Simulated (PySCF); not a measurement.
Spin-rotation constants: SMILES C=C/C(C)=N/N=C, C5H8N2

Molfile (atoms numbered from 1):
```
C5H8N2
     RDKit          3D

 15 14  0  0  0  0  0  0  0  0999 V2000
   -2.6684    0.0935   -0.3751 C   0  0  0  0  0  0  0  0  0  0  0  0
   -1.6030    0.6175    0.2242 C   0  0  0  0  0  0  0  0  0  0  0  0
   -0.2662    0.0592    0.1974 C   0  0  0  0  0  0  0  0  0  0  0  0
   -0.0083   -1.2609   -0.4771 C   0  0  0  0  0  0  0  0  0  0  0  0
    0.6514    0.7517    0.7524 N   0  0  0  0  0  0  0  0  0  0  0  0
    1.8608    0.4826    1.0442 N   0  0  0  0  0  0  0  0  0  0  0  0
    2.9431    0.8212    0.4912 C   0  0  0  0  0  0  0  0  0  0  0  0
   -3.6320    0.5690   -0.3191 H   0  0  0  0  0  0  0  0  0  0  0  0
   -2.6218   -0.8197   -0.9428 H   0  0  0  0  0  0  0  0  0  0  0  0
   -1.6885    1.5419    0.7789 H   0  0  0  0  0  0  0  0  0  0  0  0
   -0.1959   -1.1814   -1.5473 H   0  0  0  0  0  0  0  0  0  0  0  0
    1.0251   -1.5647   -0.3214 H   0  0  0  0  0  0  0  0  0  0  0  0
   -0.6660   -2.0268   -0.0701 H   0  0  0  0  0  0  0  0  0  0  0  0
    3.8577    0.6135    1.0203 H   0  0  0  0  0  0  0  0  0  0  0  0
    3.0077    1.3115   -0.4778 H   0  0  0  0  0  0  0  0  0  0  0  0
  1  2  2  0
  2  3  1  0
  3  4  1  0
  3  5  2  0
  5  6  1  0
  6  7  2  0
  1  8  1  0
  1  9  1  0
  2 10  1  0
  4 11  1  0
  4 12  1  0
  4 13  1  0
  7 14  1  0
  7 15  1  0
M  END
```

Level of theory: GIAO PBE0/pcSseg-1 magnetisability, rotational g tensor and spin-rotation constants, non-relativistic, gas phase in PySCF. Geometry: GFN2-xTB.

(1) Give the nuclear spin-rotation constants along the inertial axes (H = +C I·J) beside the isotropic shieldings.

(2) How do the rotational constants and the g tensor change when H8, H9, H10, H11, H12, H13, H14, H15 are replaced by deuterium?

## Answers

(1) Rotational constants 7.6010, 1.4547, 1.2729 GHz. A star marks the isotopologue with that one atom substituted, in its own axes.
```csv
atom,isotope,Caa (kHz),Cbb (kHz),Ccc (kHz),mean (kHz),σ (ppm)
N5,14N,2.396,0.266,0.124,0.929,-126.1
N6,14N,2.504,0.119,0.255,0.959,-138.3
H8,1H,0.190,-0.049,-0.146,-0.002,26.1
H9,1H,-0.685,0.123,-0.152,-0.238,26.2
H10,1H,-0.719,0.159,-0.148,-0.236,25.0
H11,1H,-0.711,-0.124,-0.021,-0.285,30.0
H12,1H,-0.004,-0.109,-0.145,-0.086,29.8
H13,1H,-0.454,-0.123,-0.062,-0.213,29.9
H14,1H,0.483,-0.151,-0.097,0.078,25.6
H15,1H,-0.672,-0.159,0.103,-0.243,25.6
C1,13C*,2.583,0.619,0.156,1.119,65.9
C2,13C*,2.747,0.713,0.205,1.222,39.7
C3,13C*,2.960,0.557,0.221,1.246,55.0
C4,13C*,1.130,0.186,0.146,0.487,175.3
C7,13C*,2.593,0.252,0.430,1.091,73.4
```
For the geometry as given, no vibrational averaging.

(2) Constants 5.8588, 1.2580, 1.0906 GHz; g -0.0899, -0.0108, -0.0026, against -0.1161, -0.0125, -0.0030 before.

Timing: the PySCF run behind this (15 atoms in its input) took 22 s on one thread of Arm Neoverse V1, with a peak memory of 0.72 GiB. The host was shared with other jobs, which can slow a run.
